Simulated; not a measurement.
Born–Oppenheimer molecular dynamics of CH$_{7}$BO$_{2}$ (11 atoms, charge 0, multiplicity 1). It starts at the highest image of a converged band, a first-order saddle point between two minima.

Level of theory: RHF/def2-SVP.

```
ensemble                      : NVE (velocity Verlet)
time step                     : 0.5 fs
steps asked                   : 200
starting velocities drawn for : 100 K
seed                          : 3655
```

Frames 5 fs apart, positions in Å, forces in eV/Å.

Velocities at 20 fs (Å/ps):

```
B -8.63 -13.93 6.18
O 4.21 -6.99 -7.51
H 14.11 -12.88 2.36
H -5.55 3.48 7.74
H -0.26 -1.62 2.87
O -2.45 10.63 2.94
C 3.28 3.80 -0.53
H -1.04 9.96 7.53
H 8.41 -7.22 2.86
H 22.23 -6.99 8.65
H -12.41 61.72 -19.50
```

```xyz
11
Properties=species:S:1:pos:R:3:forces:R:3 time_fs=20 energy_less_start_eV=-0.577 T=597
B 0.112 0.077 0.460 0.24 0.07 -0.07
O -0.701 -0.611 1.383 -0.04 -1.17 -0.22
H -1.504 -0.930 1.013 -0.08 -0.15 -0.10
H 1.330 0.013 0.597 -0.31 -0.22 0.18
H -0.206 0.197 -0.718 -0.28 -0.20 0.34
O -0.204 1.575 1.150 2.18 1.75 -2.38
C 0.819 2.322 1.719 0.79 1.09 -0.14
H 1.420 1.720 2.407 -0.11 0.16 -0.12
H 1.435 2.713 0.912 0.15 -0.05 0.18
H 0.337 3.161 2.227 0.42 -0.01 0.13
H -0.783 1.486 1.828 -2.97 -1.27 2.20
11
Properties=species:S:1:pos:R:3:forces:R:3 time_fs=25 energy_less_start_eV=-0.641 T=651
B 0.078 0.014 0.484 1.51 1.30 -1.45
O -0.682 -0.657 1.349 -2.17 -2.48 1.34
H -1.485 -1.024 0.996 0.51 0.27 0.17
H 1.274 0.003 0.656 0.18 -0.15 0.10
H -0.243 0.163 -0.670 -0.30 -0.14 -0.14
O -0.212 1.639 1.160 -2.69 1.12 1.77
C 0.845 2.347 1.716 0.46 0.63 0.78
H 1.413 1.760 2.429 0.13 -0.46 -0.09
H 1.502 2.686 0.927 0.04 0.11 -0.10
H 0.460 3.186 2.292 -0.01 0.36 -0.31
H -1.000 1.677 1.790 2.33 -0.56 -2.07
11
Properties=species:S:1:pos:R:3:forces:R:3 time_fs=30 energy_less_start_eV=-0.806 T=790
B 0.073 -0.025 0.481 0.62 0.43 -0.69
O -0.685 -0.734 1.335 -0.42 -1.02 1.50
H -1.455 -1.105 0.972 -0.73 -0.20 -0.34
H 1.248 -0.038 0.732 0.21 0.15 -0.28
H -0.341 0.100 -0.646 0.20 0.14 -0.20
O -0.233 1.719 1.176 1.10 0.13 -1.34
C 0.879 2.384 1.728 -0.12 0.16 0.94
H 1.418 1.724 2.419 -0.18 0.08 -0.21
H 1.568 2.674 0.932 -0.35 -0.11 -0.01
H 0.585 3.276 2.293 -0.09 -0.13 -0.30
H -1.079 1.757 1.573 -0.23 0.36 0.93
11
Properties=species:S:1:pos:R:3:forces:R:3 time_fs=35 energy_less_start_eV=-0.760 T=752
B 0.080 -0.055 0.463 -0.88 -1.08 0.68
O -0.702 -0.829 1.339 0.34 0.33 -0.61
H -1.478 -1.178 0.925 0.16 0.24 0.16
H 1.262 -0.048 0.746 -0.26 0.23 -0.41
H -0.393 0.066 -0.659 0.54 0.24 0.20
O -0.246 1.802 1.176 1.90 -0.12 -1.18
C 0.911 2.422 1.755 -1.04 -0.47 -0.81
H 1.397 1.692 2.385 0.10 0.20 0.52
H 1.571 2.644 0.924 0.08 -0.01 -0.08
H 0.684 3.363 2.242 -0.23 -0.06 0.36
H -1.100 1.895 1.526 -0.71 0.50 1.16
11
Properties=species:S:1:pos:R:3:forces:R:3 time_fs=40 energy_less_start_eV=-0.738 T=735
B 0.070 -0.107 0.458 -1.19 -1.48 1.20
O -0.711 -0.919 1.336 0.84 1.11 -1.58
H -1.502 -1.211 0.895 0.32 0.22 0.36
H 1.237 -0.009 0.680 0.14 0.01 0.19
H -0.339 0.084 -0.646 -0.14 0.11 -0.23
O -0.245 1.885 1.165 -2.24 1.32 2.07
C 0.926 2.453 1.768 -0.47 -0.51 -0.99
H 1.384 1.718 2.441 -0.15 0.45 0.06
H 1.586 2.614 0.915 0.25 0.13 0.38
H 0.735 3.420 2.253 -0.11 -0.43 -0.03
H -1.091 2.131 1.661 2.75 -0.94 -1.44
11
Properties=species:S:1:pos:R:3:forces:R:3 time_fs=45 energy_less_start_eV=-0.785 T=776
B 0.038 -0.189 0.476 0.32 -0.24 -0.49
O -0.706 -0.992 1.314 1.24 0.98 -0.55
H -1.517 -1.219 0.914 -0.72 -0.19 -0.12
H 1.218 0.028 0.653 -0.34 -0.39 0.53
H -0.307 0.119 -0.655 -0.44 -0.35 0.44
O -0.247 1.980 1.168 2.87 -0.52 -1.09
C 0.930 2.473 1.763 0.25 -0.07 -0.30
H 1.346 1.819 2.524 -0.07 -0.45 -0.08
H 1.660 2.611 0.975 0.23 0.10 0.03
H 0.752 3.416 2.270 -0.15 0.42 -0.19
H -0.893 2.271 1.714 -3.20 0.70 1.83
11
Properties=species:S:1:pos:R:3:forces:R:3 time_fs=50 energy_less_start_eV=-0.870 T=847
B 0.011 -0.276 0.484 1.15 1.07 -1.32
O -0.691 -1.055 1.281 -1.53 -0.90 0.73
H -1.573 -1.233 0.961 0.59 0.07 0.26
H 1.146 -0.017 0.741 0.22 -0.30 0.28
H -0.373 0.087 -0.591 -0.35 -0.17 -0.15
O -0.239 2.079 1.178 -1.49 0.29 0.86
C 0.940 2.494 1.754 0.80 1.24 1.49
H 1.284 1.847 2.576 -0.10 -0.17 -0.41
H 1.768 2.623 1.050 -0.49 -0.25 -0.16
H 0.754 3.473 2.237 0.43 -0.13 -0.31
H -0.930 2.368 1.797 0.76 -0.74 -1.27
11
Properties=species:S:1:pos:R:3:forces:R:3 time_fs=55 energy_less_start_eV=-0.863 T=841
B 0.007 -0.342 0.467 0.49 0.74 -0.45
O -0.691 -1.128 1.259 -1.07 -0.98 1.38
H -1.597 -1.253 1.034 0.01 -0.10 -0.18
H 1.110 -0.128 0.882 0.21 0.04 -0.61
H -0.509 0.017 -0.553 0.41 0.16 -0.29
O -0.238 2.178 1.189 -1.94 -0.16 -0.05
C 0.961 2.535 1.770 -0.34 0.47 0.87
H 1.212 1.829 2.558 0.32 0.12 0.29
H 1.789 2.582 1.074 -0.20 -0.33 -0.55
H 0.842 3.538 2.159 0.40 0.34 0.54
H -1.001 2.369 1.772 1.70 -0.31 -0.96
11
Properties=species:S:1:pos:R:3:forces:R:3 time_fs=60 energy_less_start_eV=-0.816 T=802
B 0.012 -0.395 0.440 -0.80 -0.63 0.71
O -0.705 -1.213 1.256 0.56 0.38 0.26
H -1.616 -1.297 1.067 -0.49 -0.15 -0.36
H 1.121 -0.232 0.890 -0.02 0.22 -0.86
H -0.554 -0.024 -0.571 0.77 0.13 0.15
O -0.248 2.271 1.190 3.28 -0.27 -2.43
C 0.980 2.587 1.802 -0.20 -0.17 -0.65
H 1.200 1.847 2.582 0.12 0.49 0.10
H 1.740 2.475 1.010 -0.28 0.15 0.52
H 1.016 3.633 2.175 -0.08 -0.71 -0.04
H -0.952 2.374 1.726 -2.86 0.55 2.60
11
Properties=species:S:1:pos:R:3:forces:R:3 time_fs=65 energy_less_start_eV=-0.811 T=798
B 0.003 -0.459 0.428 -0.54 -1.17 0.90
O -0.718 -1.294 1.256 -0.19 1.04 -0.82
H -1.648 -1.365 1.039 0.82 -0.01 0.04
H 1.143 -0.291 0.719 0.20 0.03 0.06
H -0.450 -0.031 -0.581 -0.29 0.14 -0.26
O -0.248 2.365 1.181 -1.89 0.69 3.08
C 0.993 2.633 1.823 -0.44 -1.29 -0.95
H 1.216 1.952 2.643 -0.27 -0.22 0.10
H 1.666 2.394 1.021 0.93 0.28 0.00
H 1.176 3.631 2.197 -0.51 0.61 -0.23
H -1.001 2.419 1.843 2.19 -0.09 -1.93
11
Properties=species:S:1:pos:R:3:forces:R:3 time_fs=70 energy_less_start_eV=-0.873 T=849
B -0.016 -0.545 0.430 0.85 0.15 -0.94
O -0.727 -1.360 1.247 0.73 0.80 -0.37
H -1.624 -1.448 0.990 -0.43 -0.10 -0.08
H 1.183 -0.349 0.556 -0.50 -0.38 0.72
H -0.395 -0.024 -0.611 -0.67 -0.44 0.60
O -0.250 2.467 1.196 1.06 0.13 0.58
C 1.000 2.659 1.826 0.49 0.04 -0.49
H 1.171 2.029 2.713 -0.36 -0.08 -0.33
H 1.750 2.382 1.072 -0.13 0.19 0.41
H 1.216 3.700 2.156 -0.53 -0.41 -0.42
H -0.917 2.466 1.851 -0.53 0.08 0.31
11
Properties=species:S:1:pos:R:3:forces:R:3 time_fs=75 energy_less_start_eV=-0.912 T=881
B -0.021 -0.631 0.417 0.20 0.28 -0.71
O -0.730 -1.416 1.232 0.01 -0.14 0.15
H -1.618 -1.542 0.945 -0.16 0.04 0.11
H 1.147 -0.483 0.547 0.39 -0.10 0.56
H -0.490 -0.096 -0.541 -0.46 -0.04 -0.16
O -0.242 2.570 1.222 1.13 -0.65 -1.56
C 1.013 2.684 1.821 -0.60 0.51 0.45
H 1.058 2.083 2.729 0.24 0.04 0.11
H 1.837 2.400 1.180 -0.24 -0.37 -0.51
H 1.154 3.731 2.045 0.46 0.40 0.55
H -0.892 2.540 1.874 -0.98 0.02 1.01
```

Of the whole run (100 fs, mean temperature of the second half 805 K): The conserved energy stayed within 0.27 meV per atom of its start (net change 0.19 meV per atom), so the integration is sound. The kinetic energy rose, since the run started high on the potential surface and went downhill. It ends in pieces (BH3O + CH4O), so much of that is their flight and rotation, not heat. A run of 0.1 ps of so small a system gives no equilibrium averages. The orbitals stay closed-shell, which can raise the energy where a bond breaks towards radicals; this wasn't checked here.

Time of the run: 3.6 min on 1 thread of Arm Neoverse V2, with other jobs on the host, peak memory 0.15 GiB.
